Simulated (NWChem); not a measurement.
# CH7InS; SMILES of its parts S.[InH2][CH3]

```xyz
10

In    -0.3760    -0.6360     0.0030
H     -1.2677    -0.6561     1.5117
H     -1.2357    -0.6244    -1.5242
C      1.7751    -1.0811     0.0211
H      2.2783    -0.6636    -0.8738
H      1.9272    -2.1797     0.0134
H      2.2598    -0.6790     0.9331
S      0.0292     2.2440     0.0378
H      0.9657     2.1953     1.0264
H      0.9866     2.2170    -0.9314
```
Atoms are numbered in this order, from 1.

Level: PBE-D3(BJ)/def2-SVP with def2 effective core potentials on In (NWChem), optimised geometry, unscaled harmonic frequencies. def2 effective core potentials on In; no spin-orbit coupling.

| frequency (cm⁻¹) | IR intensity (km/mol) |
|---|---|
| 27 | 15.3 |
| 77 | 0.9 |
| 77 | 1.7 |
| 140 | 6.0 |
| 218 | 10.0 |
| 316 | 25.8 |
| 336 | 8.4 |
| 434 | 0.3 |
| 465 | 42.7 |
| 493 | 123.5 |
| 586 | 126.3 |
| 667 | 93.5 |
| 697 | 61.7 |
| 1130 | 0.1 |
| 1140 | 1.2 |
| 1383 | 1.6 |
| 1387 | 0.8 |
| 1699 | 317.3 |
| 1700 | 152.7 |
| 2615 | 2.6 |
| 2639 | 1.5 |
| 2974 | 13.4 |
| 3077 | 8.6 |
| 3085 | 10.7 |

The zero-point energy comes out as 39.1 kcal/mol. The thermal correction to the enthalpy at 298.15 K (with zero-point energy) is 45.0 kcal/mol, the heat capacity Cv is 26.4 cal/(mol K) and the entropy at 298.15 K and 1 atm (symmetry number 1) comes out as 93.2 cal/(mol K).

Rigid rotor and harmonic oscillator; modes under 100 cm⁻¹ make the entropy uncertain.
